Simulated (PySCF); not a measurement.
C₃H₅Cl, SMILES C=C(C)Cl. Atoms are numbered in the order given.

```xyz
9

C      1.3718    -0.9642     0.0000
C      0.1333    -0.4420     0.0000
C     -1.1578    -1.2004     0.0000
Cl    -0.0794     1.3057     0.0000
H      2.2681    -0.3289     0.0000
H      1.4997    -2.0571     0.0000
H     -1.7657    -0.9404     0.8914
H     -0.9708    -2.2915     0.0000
H     -1.7657    -0.9404    -0.8914
```
Charge 0, spin multiplicity 1.

The structure is a stationary point at PBE-D3(BJ)/def2-SVP.

All values below come from CAM-B3LYP/def2-TZVP in PySCF.

ESP charges are fitted to the potential on shells at 1.4 to 2.0 van der Waals radii. Atomic charges (e):

```
atom  Mulliken  ESP fit  Löwdin    IAO  meta-Löwdin
----  --------  -------  ------  -----  -----------
C1       -0.32    -0.57   -0.23  -0.33        -0.28
C2        0.11     0.30   -0.49   0.03         0.06
C3       -0.34    -0.54   -0.30  -0.41        -0.33
Cl4      -0.11    -0.14    0.35  -0.06        -0.08
H5        0.14     0.21    0.13   0.16         0.13
H6        0.13     0.22    0.13   0.15         0.13
H7        0.14     0.17    0.13   0.16         0.13
H8        0.12     0.18    0.13   0.15         0.12
H9        0.14     0.17    0.13   0.16         0.13
```

**Question.** Give the Mayer and Wiberg (Löwdin basis) orders of the bonds. (The exact figures need the calculation; the answer reports its results.)

**Answer.** 
| bond | Mayer | Wiberg |
|---|---|---|
| C1–C2 | 1.87 | 2.12 |
| C2–C3 | 0.93 | 1.30 |
| C2–Cl4 | 1.07 | 1.60 |
| C1–H5 | 0.96 | 0.89 |
| C1–H6 | 0.96 | 0.88 |
| C3–H7 | 0.96 | 0.89 |
| C3–H8 | 0.98 | 0.89 |
| C3–H9 | 0.96 | 0.89 |
